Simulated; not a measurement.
All-electron atom: the cerium ion Ce3+ in [Kr] 4d10 4f(5/2: 2, 7/2: 0) 5s1 5p6 (not the ground configuration). Method: Dirac Kohn-Sham, PBE, spin-unpolarised, spherical densities, finite nucleus; Fermi nuclear charge, rms radius 4.8771 fm; computed with a radial shooting solver on a logarithmic mesh with Libxc functionals.

Spin-orbit splittings of the eigenvalues, e(l+1/2) - e(l-1/2), with zeta = 2 splitting/(2l+1) and mean radii in bohr:

shell,occ.,splitting (eV),zeta (eV),<r> j=l-1/2,<r> j=l+1/2
2p,6,446.7,297.8,0.08794,0.09414
3p,6,87.81,58.54,0.2680,0.2802
3d,10,18.87,7.546,0.2513,0.2551
4p,6,18.72,12.48,0.6579,0.6854
4d,10,3.259,1.303,0.7431,0.7530
4f,2,0.3141,0.08975,1.113,1.123
5p,6,2.797,1.865,1.685,1.757

The run behind this took 0.14 s on one thread (processor not recorded).
